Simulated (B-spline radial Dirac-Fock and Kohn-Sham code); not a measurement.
**Ionisation of each subshell: Bk⁴⁷⁺**

System: Bk⁴⁷⁺, configuration [Kr] 4d10 4f4; nuclear rms radius 5.8153 fm (A = 247).

The computed values come from a radial finite-basis atomic code: Dirac-Fock (average of configuration) total-energy differences with a finite nucleus, the Breit interaction including its frequency dependence, and self-energy and vacuum-polarisation corrections. Correlation energy is missing from these numbers. Energies are counted from the vacuum level.

All terms are in eV, carry their sign (relaxation lowers the binding energy) and add up to the binding energy; ⟨r⟩ is the mean radius of the orbital in the initial state.

```csv
subshell,−ε (Koopmans),relaxation,Breit,QED,binding energy,⟨r⟩ (bohr)
K,134682.0,-80.89,-578.94,-309.98,133712.1,0.013
L1,27585.6,-37.61,-75.16,-53.19,27419.6,0.052
L2,26698.3,-43.69,-123.79,-5.66,26525.1,0.042
L3,21695.6,-36.68,-63.89,-7.32,21587.7,0.053
M1,8708.4,-13.20,-16.17,-12.67,8666.3,0.135
M2,8307.3,-14.60,-26.44,-1.77,8264.5,0.126
M3,7112.5,-11.85,-13.16,-2.09,7085.4,0.145
M4,6495.6,-14.76,-11.75,0.78,6469.9,0.125
M5,6262.2,-13.80,-8.06,0.22,6240.6,0.130
N1,3685.9,-2.51,-4.86,-3.83,3674.7,0.281
N2,3500.7,-2.71,-7.73,-0.51,3489.7,0.277
N3,3137.3,-2.06,-3.70,-0.64,3130.9,0.307
N4,2846.7,-2.36,-3.13,0.21,2841.5,0.297
N5,2777.2,-2.13,-2.05,0.05,2773.1,0.305
"N6,7",2429.5,-2.67,-0.62,0.18,2426.4,0.282
```

For the deepest level, K (1s), the Breit terms make up -0.433 % of the binding energy, QED -0.232 % and orbital relaxation -0.060 %.

Going to the tabulated ground configuration of the next ion removes an electron from N6,7 (4f), computed at 2426.4 eV. NIST lists 2410 ± 120 eV as the ionisation energy of this species (theoretical), -16.41 eV from the computed value, within the stated uncertainty.
